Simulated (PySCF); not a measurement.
# Substituent effects on chemical shifts

Parent skeleton `[CH2:1]=[CH:2][C:3](=[O:4])[NH:5][CH3:6]`; one hydrogen on atom 1 is replaced by X. Hydrogens on one atom are averaged.

Averaged over atoms made equivalent by symmetry, fast rotation or ring inversion, one computed conformer, no relativistic terms, isolated molecule. Structure optimised with GFN2-xTB; NMR shieldings at PBE0/pcSseg-1/GIAO; PySCF 2.14.0 with density-fitted response routines.

δ = σ(ref) − σ, references computed at the same level: TMS for ¹³C, ¹H; ¹⁷O against H2O; ¹⁵N against NH3.

Parent (X = H): C1 137.1, C2 137.0, C3 165.1, O4 363.7, N5 123.7, C6 26.4, H(C1) 6.47, H(C2) 5.86, H(C6) 3.23 ppm. Effects are Δδ = δ(X) − δ(H), positive for deshielding.

**Question.** Give Δδ (ppm) for X = nPr, CHO, OiPr.

**Answer.** 
| X | SMILES | C1 | C2 | C3 | O4 | N5 | C6 | H(C1) | H(C2) | H(C6) |
| --- | --- | --- | --- | --- | --- | --- | --- | --- | --- | --- |
| nPr | CCC/C=C\C(=O)NC | +7.1 | -1.6 | +3.0 | +43.8 | +2.8 | -1.1 | -0.36 | +0.20 | -0.08 |
| CHO | CNC(=O)/C=C/C=O | +3.6 | +4.5 | -0.3 | +13.7 | +7.9 | +0.6 | +0.88 | +0.83 | +0.07 |
| OiPr | CNC(=O)/C=C\OC(C)C | +19.0 | -25.4 | +0.3 | +37.7 | -3.0 | -1.3 | -0.10 | -0.76 | -0.08 |

**Question.** Which position responds most, and to which substituents?

**Answer.** O4: from +13.7 ppm with CHO to +43.8 ppm with nPr.

Unscaled 17O shifts of doubly bonded oxygen tend to come out too high, by tens of ppm or more. Experimental scales use liquid or dissolved standards, which lie at an offset from isolated H2O (liquid H2O: subtract about 36 ppm) and NH3 (liquid NH3: subtract about 20 ppm).

Run times: 4 timed runs behind this (PBE0/pcSseg-1 NMR shielding; inputs of 13 to 23 atoms) needed 9.7 to 95 s of wall time each, on one thread of Arm Neoverse N1 or Arm Neoverse V1 (where recorded). Some hosts were shared with other jobs.
